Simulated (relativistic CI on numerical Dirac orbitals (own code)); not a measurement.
Ac35+: q coefficients and field-shift factors

Method of calculation: Dirac-Coulomb-Breit CI, orbitals from a KLI potential per configuration, derivatives by finite differences, unscaled Slater integrals, QED left out (own radial code, finite nucleus).

CI space (outside the closed core [Ar] 3d10 4p6 4d10): 4s²4f⁸, 4s4f⁹, 4f¹⁰. Levels of other configurations are missing.

With x = (α/α₀)² − 1 an excitation energy changes as ω = ω₀ + qx; K = 2q/ω₀ is the relative enhancement. Terms are leading LS components, so labels can repeat. The field-shift factor is F = δν/δ⟨r²⟩ for the transition from the lowest level.

Lowest level 4s²4f⁸ ⁷F6.

```tsv
Level	ω₀ (cm⁻¹)	q (cm⁻¹)	K	F (GHz/fm²)
4s²4f⁸ ⁵D4	16210.4	-10400	-1.28	-0.487
4s²4f⁸ ⁵D2	45803.3	6767	0.295	1.3
4s²4f⁸ ⁷F5	48414.7	69270	2.86	5.96
4s²4f⁸ ⁷F3	61652.9	68580	2.22	6.12
4s²4f⁸ ⁷F0	70643.8	46310	1.31	4.63
4s²4f⁸ ⁷F6	70781.0	31000	0.876	3.61
4s²4f⁸ ⁷F1	77345.4	79880	2.07	7.22
4s²4f⁸ ⁷F4	93401.9	45120	0.966	5.05
4s²4f⁸ ⁵L10	97234.1	44050	0.906	5.25
4s²4f⁸ ³I7	102859.4	43260	0.841	5.18
4s²4f⁸ ⁵H5	114148.5	56080	0.983	6.28
4s²4f⁸ ³K8	114223.7	47680	0.835	5.76
4s²4f⁸ ⁷F4	118695.5	121200	2.04	11.1
```

At this charge energies of transitions that change n are usually good to better than 1 %, and those within a shell (Δn = 0) to a few per cent. Terms inside the open d or f shell come out 10 to 20 % too wide with unscaled integrals.
